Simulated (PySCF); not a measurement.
The PySCF input:
```python
from pyscf import gto, scf, dft

mol = gto.Mole()
mol.atom = '''
    O     1.60853260   -0.88459897    0.02028416
    C     0.90805593    0.14957858   -0.08119017
    O     1.25456321    1.33780754   -0.27055162
    C    -0.66666345   -0.09815298    0.05643252
    F    -1.30533713    1.03736901   -0.08535804
    F    -0.89868137   -0.60744521    1.24860373
    F    -1.03378219   -0.94934942   -0.87846494
    H     2.59287415   -0.88028630   -0.04247575
    H     2.19421086    1.62089485   -0.36986561
'''
mol.basis = 'sto-3g'
mol.charge = 1
mol.verbose = 4
mol.build()

mf = dft.RKS(mol)
mf.xc = 'pbe'
mf.kernel()
mf.analyze()
```

**Question.** Predict the HOMO energy from PBE/STO-3G in PySCF.

**Answer.** -9.95 eV

**Question.** Estimate the total energy that PBE/STO-3G returns for this input.

**Answer.** -519.1977 Eh

**Question.** What is the computed HOMO-LUMO gap (PBE/STO-3G)?

**Answer.** 3.20 eV

**Question.** What is the computed nuclear repulsion energy (PBE/STO-3G)?

**Answer.** 349.8845 Eh

**Question.** Give the number of basis functions at the level PBE/STO-3G.

**Answer.** 37
